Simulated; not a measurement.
`BB(N)O` + `N=CF` → `BN=CF` + `NBO`  (cleavage of the B–B bond)

Gas-phase electronic energies from the program, PBE0-D4/def2-TZVP geometries. CCSD(T)/CBS is the MP2 limit (def2-TZVPP, def2-QZVPP) plus CCSD(T) − MP2 in def2-TZVPP, frozen cores. This one scheme is used for every species. Functionals use def2-TZVPP. Each species was taken in one conformer, which may not be the lowest.

`BB(N)O`:

Z-matrix (Å, degrees):
```
B
B 1 1.706
H 1 1.200 2 122.7
H 1 1.202 2 121.9 3 179.4
N 2 1.404 1 120.3 3 -36.7
O 2 1.380 1 123.4 3 145.0
H 5 1.003 2 122.9 1 6.7
H 5 1.007 2 122.7 1 -173.8
H 6 0.957 2 112.6 1 4.3
```

`N=CF`:

Z-matrix (Å, degrees):
```
C
N 1 1.242
F 1 1.328 2 120.0
H 1 1.092 2 129.8 3 -180.0
H 2 1.016 1 110.6 3 -180.0
```

`BN=CF`:

Cartesian coordinates in Å:
```
B 1.193 0.525 0.286
N -0.004 -0.061 -0.003
C -1.090 -0.559 -0.263
F -2.183 0.179 -0.497
H 1.466 0.744 1.429
H 1.935 0.791 -0.613
H -1.317 -1.621 -0.339
```

`NBO`:

Cartesian coordinates in Å:
```
N -0.050 0.247 1.038
B -0.207 -0.152 -0.291
O 0.841 0.018 -1.159
H 0.802 0.655 1.385
H -0.776 0.151 1.723
H -1.248 -0.634 -0.652
H 0.637 -0.285 -2.043
```

| level | ΔE (kcal/mol) |
| --- | --- |
| r2SCAN-D4 | -38.1 |
| CCSD(T)/def2-SVP | -38.6 |
| MP2/def2-TZVPP | -36.6 |
| CCSD/CBS(def2) | -34.3 |

(1) What does CCSD(T)/CBS give? (Estimate.)

Largest T1 diagnostic among the species: 0.015.

Results:

(1) The program gave: -34.8 kcal/mol. The listed levels differ from it by -3.3, -3.8, -1.8, 0.5 kcal/mol.

At CCSD(T), def2-SVP lies −3.8 kcal/mol from the extrapolated value and def2-TZVPP +0.1 kcal/mol. Leaving LDA and LC-ωPBE aside and taking each functional with its dispersion term where it has one, the values, not all of them listed here, spread over 3.9 kcal/mol, from BLYP-D4 to ωB97X-V. LDA lies −3.5 kcal/mol from PBE without D4.

CCSD(T)/CBS has its own doubt, a few kJ/mol and more with outer-core shells, so smaller differences from it don't rank the levels.

Wall-clock times of runs on species here (5 to 9 atoms): BLYP-D4/def2-TZVPP single point (4 runs), 0.65 to 1.7 s each on 2 threads; PBE0-D4/def2-TZVPP single point (4 runs), 0.75 to 2 s each on 2 threads; PBE0-D4/def2-TZVP relaxation (4 runs), 7 to 52 s each on 2 threads; CCSD(T)/def2-QZVPP single point (2 runs), 6.5 s to 5.7 min each on 2 threads, plus one NVIDIA H100 GPU for one of the runs. They ran on various Arm Neoverse and Intel Xeon processors (where recorded). Some hosts and some GPUs were shared, so the times are rough. The program was a development build.
